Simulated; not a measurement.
Molecular dynamics of ClGeH3

Input:

```yaml
crystal:
  periodic: [false, false, false]
  atoms:
    - { symbol: Ge, position_ang: [0.011266, 0.018957, 0.008044] }
    - { symbol: H, position_ang: [-0.016243, -0.028348, 1.541548] }
    - { symbol: H, position_ang: [1.448019, -0.028395, -0.528737] }
    - { symbol: H, position_ang: [-0.74801, 1.239489, -0.529018] }
    - { symbol: Cl, position_ang: [-1.009031, -1.748404, -0.713537] }
basis:
  gaussian: { orbitals: def2-SVP }
hamiltonian:
  xc: pbe0
md:
  timestep: 0.5
  n_steps: 500
  ensemble: nve
  temperature: 500.0
  initial_velocities: maxwell_boltzmann
  seed: 955358
```

Launched with:

```bash
$ dft run input.yaml --threads 1 --pin off --max-ram 2048MiB --backend cpu --events-out ev --progress --plain --runs-dir out
```

It starts from a relaxed structure.

Output, in part (step lines, the closing report, with atoms numbered from 0):

```
md step     0: t =     0.00 fs  T =   500.0 K  F+E_penalty+E_count = -69068.21435407 eV  E_kin = 0.193890 eV  conserved = -69068.02046407 eV  (24 SCF iters)
md step     1: t =     0.50 fs  T =   491.5 K  F+E_penalty+E_count = -69068.21103582 eV  E_kin = 0.190602 eV  conserved = -69068.02043388 eV  (25 SCF iters)
md step     2: t =     1.00 fs  T =   467.3 K  F+E_penalty+E_count = -69068.20156110 eV  E_kin = 0.181212 eV  conserved = -69068.02034911 eV  (25 SCF iters)
md step     3: t =     1.50 fs  T =   430.8 K  F+E_penalty+E_count = -69068.18726489 eV  E_kin = 0.167041 eV  conserved = -69068.02022402 eV  (25 SCF iters)
md step     4: t =     2.00 fs  T =   386.9 K  F+E_penalty+E_count = -69068.17012219 eV  E_kin = 0.150043 eV  conserved = -69068.02007884 eV  (25 SCF iters)
md step     5: t =     2.50 fs  T =   341.6 K  F+E_penalty+E_count = -69068.15242074 eV  E_kin = 0.132482 eV  conserved = -69068.01993851 eV  (25 SCF iters)
md step     6: t =     3.00 fs  T =   300.5 K  F+E_penalty+E_count = -69068.13637197 eV  E_kin = 0.116545 eV  conserved = -69068.01982686 eV  (23 SCF iters)
md step     7: t =     3.50 fs  T =   268.1 K  F+E_penalty+E_count = -69068.12373627 eV  E_kin = 0.103974 eV  conserved = -69068.01976231 eV  (22 SCF iters)
[... lines left out ...]
md step   497: t =   248.50 fs  T =   295.6 K  F+E_penalty+E_count = -69068.13443333 eV  E_kin = 0.114641 eV  conserved = -69068.01979247 eV  (23 SCF iters)
md step   498: t =   249.00 fs  T =   305.2 K  F+E_penalty+E_count = -69068.13819146 eV  E_kin = 0.118349 eV  conserved = -69068.01984238 eV  (23 SCF iters)
md step   499: t =   249.50 fs  T =   323.0 K  F+E_penalty+E_count = -69068.14517592 eV  E_kin = 0.125240 eV  conserved = -69068.01993552 eV  (23 SCF iters)
md step   500: t =   250.00 fs  T =   345.2 K  F+E_penalty+E_count = -69068.15392497 eV  E_kin = 0.133873 eV  conserved = -69068.02005219 eV  (23 SCF iters)
Total energy: -69068.15394573 eV, -2538.2078414295 hartree
Atom 0 at     0.017257     0.031871     0.014184 Å, force     0.735815    -0.881064    -1.045383 eV/Å
Atom 1 at    -0.015882    -0.044679     1.510943 Å, force     0.010420    -0.020674     0.642923 eV/Å
Atom 2 at     1.498841    -0.022569    -0.560521 Å, force    -0.793505    -0.001296     0.345873 eV/Å
Atom 3 at    -0.699583     1.250639    -0.519116 Å, force    -0.265175     0.296884    -0.154047 eV/Å
Atom 4 at    -1.024138    -1.774881    -0.724624 Å, force     0.312445     0.606150     0.210633 eV/Å
Dipole moment:     0.191515     0.377935     0.169454 e Å
```

The steps, from the saved trajectory:

```tsv
time (fs)	T (K)	potential energy less start (eV)	conserved less start (meV/atom)
0	500	0.000	0.00
8.5	209	0.113	0.05
17	271	0.089	0.07
25.5	195	0.119	0.11
34	204	0.116	0.14
42.5	169	0.129	0.15
51	196	0.118	0.11
59.5	349	0.059	0.06
68	167	0.129	0.05
76.5	448	0.020	0.00
85	287	0.083	0.05
93.5	262	0.093	0.07
102	132	0.143	0.12
110.5	233	0.104	0.14
119	223	0.108	0.14
127.5	133	0.143	0.11
136	377	0.048	0.05
144.5	221	0.108	0.04
153	389	0.043	0.01
161.5	266	0.091	0.05
170	330	0.066	0.07
178.5	101	0.155	0.12
187	167	0.130	0.15
195.5	291	0.082	0.13
204	146	0.138	0.11
212.5	316	0.072	0.06
221	258	0.094	0.04
229.5	428	0.028	0.00
238	199	0.117	0.06
246.5	346	0.060	0.07
```

All steps were run. The conserved energy stayed within 0.17 meV per atom of its start (net change 0.082 meV per atom), so the integration is sound. Over the second half the temperature averaged 0.50 of the 500 K drawn at the start: a run that starts near a minimum puts about half its kinetic energy into the potential. A run of 0.25 ps of so small a system gives no equilibrium averages.

The same pairs are bonded in the first frame and the last. Pairs count as bonded within 1.25 times the sum of covalent radii (0.12 Å more for H–H).

Last frame:

```xyz
5
Properties=species:S:1:pos:R:3
Ge 0.017 0.032 0.014
H -0.016 -0.045 1.511
H 1.499 -0.023 -0.560
H -0.700 1.251 -0.519
Cl -1.024 -1.775 -0.725
```

Run time: 15 min on 1 thread of Arm Neoverse V1, on a shared host, peak memory 0.12 GiB.
